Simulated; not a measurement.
A set of 12 reactions (redistribution), with CCSD(T)/CBS values in kJ/mol:

| reaction | ΔE |
| --- | --- |
| `O[B](F)[GeH3]` + `[CH3][AlH][CH3]` → `CB(O)F` + `[CH3][AlH][GeH3]` | -53.9 |
| `[CH3][Al]([OH])[O][SiH3]` + `O[AsH][SiH3]` → `[OH][Al]([OH])[O][SiH3]` + `C[AsH][SiH3]` | -139.2 |
| `[F][Ga]([SiH3])[Cl]` + `C[O][Ga]([CH3])[NH2]` → `[CH3][Ga]([F])[SiH3]` + `C[O][Ga]([NH2])[Cl]` | 8.2 |
| `C[BH][Al]([OH])[F]` + `[CH3][Al-]1([F])[O]C(C(F)(F)F)=CC(C(F)(F)F)=[O+]1` → `[OH][Al-]1([F])[O]C(C(F)(F)F)=CC(C(F)(F)F)=[O+]1` + `C[BH][Al]([CH3])[F]` | 13.3 |
| `CC[SiH]([AlH2])S` + `ClBBr` → `[AlH2][SiH2]S` + `CCB(Cl)Br` | -3.1 |
| `[NH2][Ga]([SH])[Cl]` + `C[SiH2]O` → `[OH][Ga]([SH])[Cl]` + `C[SiH2]N` | 31.0 |
| `B[AsH2]` + `F[CH2][SnH2][SiH3]` → `[BH2][SnH2][CH2]F` + `[SiH3][AsH2]` | 35.5 |
| `CBC` + `[AlH2][SiH]([SiH3])Cl` → `CB[SiH]([SiH3])Cl` + `[CH3][AlH2]` | 24.0 |
| `N#[C][SnH3]` + `CCS[SiH2]C` → `CC[S][SnH3]` + `C[SiH2]C#N` | -16.4 |
| `[Cl][SnH3]` + `O=C=[N][SnH2][F]` → `O=C=[N][SnH2][Cl]` + `[F][SnH3]` | 2.8 |
| `[NH2][Hf]([NH2])([NH2])[F]` + `Cl[SiH](Cl)[GeH3]` → `[NH2][Hf]([NH2])([F])[Cl]` + `N[SiH](Cl)[GeH3]` | -69.2 |
| `N[BH][Al]([Cl])[Cl]` + `[SiH3][Al]1[CH2][O]1` → `N[BH][Al]1[CH2][O]1` + `[SiH3][Al]([Cl])[Cl]` | 5.7 |

Computed with an electronic-structure code on PBE0-D4/def2-TZVP structures; ΔE is electronic, products minus reactants. CBS: MP2 limit from def2 TZ/QZ plus the TZ coupled-cluster correction, frozen cores. This one scheme is used for every species. Functionals use def2-TZVPP. B3LYP here is the variant with VWN-RPA as its local correlation; programs differ in this. def2 core potentials past Kr. For As, Br, Ga, Ge, Hf, Sn outer-core shells are correlated without core-valence functions, which leaves a few kJ/mol of doubt a bond. Scalar relativity is left out up to krypton. Each species was taken in one conformer, which may not be the lowest. Close contacts that the SMILES don't draw, and that count in the energies: S···Al 2.51 Å in `CC[SiH]([AlH2])S`.

(1) Give the mean, mean absolute and largest difference (level minus CCSD(T)/CBS, kJ/mol) for: PBE0-D4, ωB97X-V, ωB97M-V, B2PLYP, PBE, r2SCAN, PBE0, B3LYP, MP2/def2-TZVPP, SCS-MP2/def2-TZVPP, CCSD/def2-TZVPP, HF/def2-QZVPP, MP2/def2-QZVPP, CCSD/CBS(def2). (An estimate is asked.)

The largest T1 diagnostic in the set is 0.017, for `[SiH3][Al]1[CH2][O]1` (customary mark 0.02).

CCSD(T)/CBS is a level of theory with its own doubt, and the functionals carry their triple-zeta basis error, so these figures describe this set and don't rank the functionals.

Results:

(1) The program gave:
```csv
level,mean,mean absolute,largest
PBE0-D4,0.6,3.2,9.4
ωB97X-V,0.2,2.5,10.1
ωB97M-V,0.7,2.8,9.7
B2PLYP,-0.4,1.5,5.6
PBE,2.3,4.5,20.0
r2SCAN,0.3,2.8,7.5
PBE0,0.5,3.5,10.7
B3LYP,-0.2,2.8,13.1
MP2/def2-TZVPP,-0.6,2.5,-7.9
SCS-MP2/def2-TZVPP,-0.9,2.0,4.5
CCSD/def2-TZVPP,-1.1,2.2,5.6
HF/def2-QZVPP,-4.9,6.4,-24.0
MP2/def2-QZVPP,-0.5,1.6,-7.2
CCSD/CBS(def2),-0.9,1.3,-5.3
```

Wall times of runs on species here (4 to 20 atoms): PBE0-D4/def2-TZVPP single point (48 runs), 0.85 to 7.5 s each on 2 to 11 threads, plus one NVIDIA H100 GPU for 4 of the runs; wB97M-V/def2-TZVPP single point (48 runs), 3 to 28 s each on 2 to 11 threads, plus one NVIDIA H100 GPU for 4 of the runs; CCSD(T)/def2-QZVPP single point (4 runs), 9 s to 6.2 min each on 2 threads, plus one NVIDIA H100 GPU for 3 of the runs; PBE0-D4/def2-TZVP vibrational analysis (36 runs), 15 s to 4.3 min each on 2 to 4 threads, plus one NVIDIA H100 GPU for one of the runs. They ran on various AMD EPYC, Arm Neoverse and Intel Xeon processors (where recorded). Some hosts and some GPUs were shared, so the times are rough. The program was a development build.
